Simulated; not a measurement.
## Hf2O2(CH3)4 in a box, plane waves

DFT PBE, scalar-relativistic, plane waves, PAW, molecule in a box. The geometry was relaxed with Gaussian bases (PBE0; Hf def2-SVP with ECP60, O def2-SVP, C def2-SVP, H def2-SVP).

```yaml
crystal:
  lattice:
    - [11.59, 0.0, 0.0]
    - [0.0, 14.61, 0.0]
    - [0.0, 0.0, 16.14]
  atoms:
    - { symbol: Hf, position: [0.49991458, 0.49984736, 0.60396097] }
    - { symbol: Hf, position: [0.49991458, 0.49984736, 0.42009913] }
    - { symbol: O, position: [0.61156255, 0.50030253, 0.51207125] }
    - { symbol: O, position: [0.38826575, 0.4993922, 0.51207125] }
    - { symbol: C, position: [0.49911044, 0.62815948, 0.68001735] }
    - { symbol: H, position: [0.49890682, 0.69168652, 0.64295291] }
    - { symbol: H, position: [0.4225384, 0.6312601, 0.72093866] }
    - { symbol: H, position: [0.57549008, 0.63168515, 0.72109665] }
    - { symbol: C, position: [0.50071786, 0.37153525, 0.68001735] }
    - { symbol: H, position: [0.50092148, 0.30800821, 0.64295291] }
    - { symbol: H, position: [0.57728991, 0.36843463, 0.72093866] }
    - { symbol: H, position: [0.42433909, 0.36800958, 0.72109665] }
    - { symbol: C, position: [0.49974978, 0.6283347, 0.3442596] }
    - { symbol: H, position: [0.47846678, 0.61305818, 0.27881041] }
    - { symbol: H, position: [0.43655651, 0.67975154, 0.36574411] }
    - { symbol: H, position: [0.58482571, 0.66263518, 0.34399195] }
    - { symbol: C, position: [0.50007938, 0.37136003, 0.3442596] }
    - { symbol: H, position: [0.52136238, 0.38663655, 0.27881041] }
    - { symbol: H, position: [0.56327265, 0.31994319, 0.36574411] }
    - { symbol: H, position: [0.41500259, 0.33705955, 0.34399195] }
basis:
  ecutwfc: 420
  ecutrho_ratio: 4
kpoints:
  mp_grid: { grid: [1, 1, 1] }
hamiltonian:
  xc: pbe
scf:
  occupations: { method: gaussian, width: 0.01 }
output:
  forces: true
  eigenvalues: true
  populations: true
```

Command:
```sh
dft run input.yaml --threads 4 --pin off --max-ram 8192MiB --backend cpu --events-out ev --progress --plain --runs-dir out
```
It took 6 s on 4 threads of Arm Neoverse V1 (shared host), peak memory 1.5 GiB.

Task: How does the SCF go?

Result: 
```
SCF iter   1: F=—  HF=-33777.249688 eV  |F-HF|=—  |Δ(HF+E_count)|=         —  Δρ=2.06e-3
preconditioner: auto → Resta (q_TF=auto, 1.550 Å⁻¹)  ε∞=1.2  [insulator: Δε(μ)=4.086 eV  Ē_g=12.591 eV  σ=0.010 eV  W_gap=1.00  n_
SCF iter   2: F=—  HF=-33777.228512 eV  |F-HF|=—  |Δ(HF+E_count)|=   2.12e-2  Δρ=1.24e-3
SCF iter   3: F=—  HF=-33777.228410 eV  |F-HF|=—  |Δ(HF+E_count)|=   1.02e-4  Δρ=4.52e-4
SCF iter   4: F=—  HF=-33777.237593 eV  |F-HF|=—  |Δ(HF+E_count)|=   9.18e-3  Δρ=3.23e-4
SCF iter   5: F=—  HF=-33777.237607 eV  |F-HF|=—  |Δ(HF+E_count)|=   1.42e-5  Δρ=8.17e-5
SCF iter   6: F=—  HF=-33777.237692 eV  |F-HF|=—  |Δ(HF+E_count)|=   8.47e-5  Δρ=2.66e-5
SCF iter   7: F=—  HF=-33777.237720 eV  |F-HF|=—  |Δ(HF+E_count)|=   2.77e-5  Δρ=5.50e-6
SCF iter   8: F=-33777.237720 eV  HF=-33777.237719 eV  |F-HF|=3.91e-7  |Δ(HF+E_count)|=   2.21e-7  Δρ=1.72e-6
```

Task: Which levels lie next to the highest filled one (eV, counted from it)?

Result: Filled: -3.14, -3.09, -3.01, -2.58, -1.93, -1.76, -0.83, -0.74, -0.14, 0.00. Empty: 3.86, 4.03, 4.83, 4.93, 5.13, 5.15, 5.20, 5.24.

Task: What forces are left at this geometry, relaxed with Gaussian bases (eV/Å)?

Result: 
```
Hf   0.00  0.00 -0.40
Hf   0.00  0.00  0.40
O   -0.03  0.00  0.00
O    0.03  0.00  0.00
C    0.00 -0.03 -0.05
H    0.00 -0.07  0.06
H    0.07 -0.02 -0.06
H   -0.07 -0.02 -0.05
C    0.00  0.03 -0.05
H    0.00  0.07  0.06
H   -0.07  0.02 -0.06
H    0.07  0.02 -0.05
C    0.00 -0.03  0.04
H    0.02  0.00  0.08
H    0.07 -0.07 -0.02
H   -0.08 -0.05  0.00
C    0.00  0.03  0.04
H   -0.02  0.00  0.08
H   -0.07  0.07 -0.02
H    0.08  0.05  0.00
```

The highest of the empty levels listed lie near the vacuum level and may be states of the box.

The forces come from the other functional as well as from the basis.

No frequency check is given that shows the relaxed geometry to be a minimum, and it was reached by following one of several unstable modes of a saddle point.
